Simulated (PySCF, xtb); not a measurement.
CClF2NOSi, SMILES Cl[Si](N=C=O)(F)F.

GFN2-xTB in xtb at its own geometry gives an orbital gap of 6.17 eV and a dipole moment of 1.22 D.

Geometry: B3LYP-D3(BJ)/def2-SVP. Other conformers were not sampled.

What does PBE/def2-TZVP (PySCF) give? (Estimate from the structure and the level; the computed values follow.)

gap 6.94 eV (levels -8.18 and -1.24 eV), dipole 0.54 D.
